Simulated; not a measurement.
Q: Coulomb parameter of the 4d shell of the ruthenium ion Ru3+ in the model configuration [Kr] 4d3.5 5p1.5, as a second difference U = [E(n + 1) + E(n - 1) - 2 E(n)] / (1)^2 with all orbitals relaxed. "Bare": the charge of the atom changes with n. "Screened": the 5p shell takes up the change at fixed total charge, which measures U(4d,4d) + U(5p,5p) - 2 U(4d,5p). Calculated with a radial shooting solver on a logarithmic mesh with Libxc functionals: scalar-relativistic Kohn-Sham, BLYP, spin-unpolarised, spherical densities, finite nucleus; Fermi nuclear charge, rms radius 4.4809 fm. Estimate both.

A: U(bare) = 14.288 eV, U(screened by 5p) = 3.017 eV, against the Slater integral F0(4d,4d) = 17.925 eV with frozen orbitals.

Run times: 5 timed runs behind this took 0.16 to 0.17 s of wall time each (median 0.16 s), on one thread (processor not recorded).
